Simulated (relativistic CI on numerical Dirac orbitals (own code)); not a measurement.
# Radial parameters of Mc³⁸⁺

Computed by Dirac-Coulomb-Breit CI, separate exchange-only KLI orbitals for each configuration, model QED (radiative potential, 1s self-energy scaled to tabulated hydrogen-like ionisation energies up to Z = 110 and extrapolated), unscaled Slater integrals (own radial code, finite nucleus).

Slater integrals F^k, G^k are unscaled and averaged over j, outside the closed core [Kr] 4d10 4f14; ζ comes from projecting the Hamiltonian with its Breit term on Σ l·s of the shell.

- 5s2.5p6.5d9: ζ(5d) = 142000 cm⁻¹; <r>(5d) = 0.5098, <r^2>(5d) = 0.2927 (bohr units).
- 5s2.5p6.5d8.5f: F^2(5d,5d) = 202580, F^4(5d,5d) = 140380, ζ(5d) = 142240, F^2(5d,5f) = 194870, F^4(5d,5f) = 133660, G^1(5d,5f) = 239370, G^3(5d,5f) = 155030, G^5(5d,5f) = 113930, ζ(5f) = 26614 cm⁻¹; <r>(5d) = 0.5097, <r^2>(5d) = 0.2926, <r>(5f) = 0.5347, <r^2>(5f) = 0.3244 (bohr units).
- 5s2.5p5.5d10: ζ(5p) = 1.5475e+06 cm⁻¹; <r>(5p) = 0.4655, <r^2>(5p) = 0.2439 (bohr units).

**Question.** Give the Racah parameters of the d shell in 5s2.5p6.5d8.5f.

**Answer.** B = F²/49 − 5F⁴/441 = 2543 cm⁻¹ and C = 35F⁴/441 = 11141 cm⁻¹.

Averages of the first 10 configurations, taken without configuration mixing, which lowers the lowest level and can move excited configurations by several eV; other configurations of the list can lie among them:

```
    Configuration  Parity  States  Average energy above the lowest level (eV)
      5s2.5p6.5d9    even      10                                        19.2
   5s2.5p6.5d8.5f     odd     630                                       263.5
     5s2.5p5.5d10     odd       6                                       333.3
   5s2.5p6.5d8.6s    even      90                                       304.6
   5s2.5p6.5d8.5g    even     810                                       499.2
   5s2.5p5.5d9.5f    even     840                                       575.6
      5s.5p6.5d10    even       2                                       649.4
5s2.5p6.5d7.5f.6s     odd    3360                                       550.2
   5s2.5p6.5d8.6p     odd     270                                       442.3
   5s2.5p5.5d9.5g     odd    1080                                       811.6
```

Timing: the calculation behind this needed 2.1 s of wall time on one thread of Intel Xeon 6975P-C (Granite Rapids). The host was shared with other jobs, which can slow a run.
